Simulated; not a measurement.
C$_{2}$HIO. Charge 0, multiplicity 1. I takes the def2 core potential. The bonds changed during the relaxation, so this is another structure than the one it started from.

```xyz
5

I     1.504    0.454    1.499
C     0.410    0.103   -0.223
C    -0.847   -0.232   -0.106
O    -1.958   -0.527    0.014
H     0.890    0.201   -1.183
```

Q: List the harmonic frequencies (cm⁻¹, unscaled) at PBE0-D4/def2-TZVP. (An estimate is asked.)

A: The calculation gave: 137, 427, 489, 551, 716, 1083, 1303, 2250, 3271.

Q: Is this a minimum?

A: Yes, all 9 modes are real.

Q: Give the ideal-gas thermochemistry at 298.15 K and 1 bar (rigid rotor, harmonic oscillator; point group Cs, symmetry number 1).

A: Zero-point energy 61.2 kJ/mol; H(298) − E = 75.1 kJ/mol; entropy 303.3 J/(mol·K), of which translation 172.8, rotation 108.2, vibration 22.3; G(298) − E = -15.4 kJ/mol.

Q: And at 400, 500, 600, 800 and 1000 K?

A: 
| T (K) | H − E (kJ/mol) | S (J/mol/K) | G − E (kJ/mol) |
| --- | --- | --- | --- |
| 400 | 81.8 | 322.8 | -47.3 |
| 500 | 89.2 | 339.1 | -80.4 |
| 600 | 97.0 | 353.4 | -115.0 |
| 800 | 113.8 | 377.5 | -188.2 |
| 1000 | 131.6 | 397.4 | -265.7 |

Wall-clock times of runs on this molecule (5 atoms): PBE0-D4/def2-TZVP vibrational analysis, 32 s; PBE0-D4/def2-TZVP relaxation, 43 s. They ran on 2 threads of AMD EPYC 9R45. The hosts were shared with other jobs. The program was a development build.
